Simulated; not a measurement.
Al(CNMe)H3 (C2H6AlN). Charge 0, multiplicity 1. Geometry PBE-D4/def2-SVP, basis def2-TZVP.

```xyz
10

Al    1.718    1.344    1.088
C     0.245    0.199    0.160
C    -1.573   -1.231   -0.996
N    -0.582   -0.450   -0.365
H    -2.488   -0.625   -1.154
H    -1.823   -2.106   -0.364
H    -1.203   -1.588   -1.978
H     2.892    0.235    1.167
H     0.944    1.708    2.459
H     1.872    2.515   -0.016
```

```
run  HOMO (eV)  LUMO (eV)
  A      -7.34      -1.14
  B      -8.72       0.00
  C      -6.42      -1.96
  D      -6.13      -2.13
  E     -10.43       2.64
  F      -9.54       0.98
```

Another isomer (singlet) lies 0.91 eV lower at PBE0-D4/def2-TZVP; other spin states weren't run for this one.

The runs used CAM-B3LYP, HF, PBE, PBE0, r2SCAN, ωB97M-V. Estimate which is which.

A PBE0 (25 % exact exchange); B CAM-B3LYP (range-separated); C r2SCAN (0 % exact exchange); D PBE (0 % exact exchange); E HF (100 % exact exchange); F ωB97M-V (range-separated). Exact exchange lowers occupied and raises empty levels; among semilocal functionals meta-GGAs tend to open the gap a little, and such runs are hard to tell apart. The gap grows from 4.01 eV (PBE) to 13.07 eV (HF).

Time and hardware: 6 timed runs behind this (inputs of 10 atoms) took 1 to 8.5 s of wall time each (median 2.6 s), on 2 threads of Arm Neoverse V1. Of these: PBE-D4/def2-TZVP single point, 2.3 s; wB97M-V/def2-TZVP single point, 8.5 s. The times give a sense of scale, and aren't a controlled comparison. The hosts were shared with other jobs. The program was a development build.
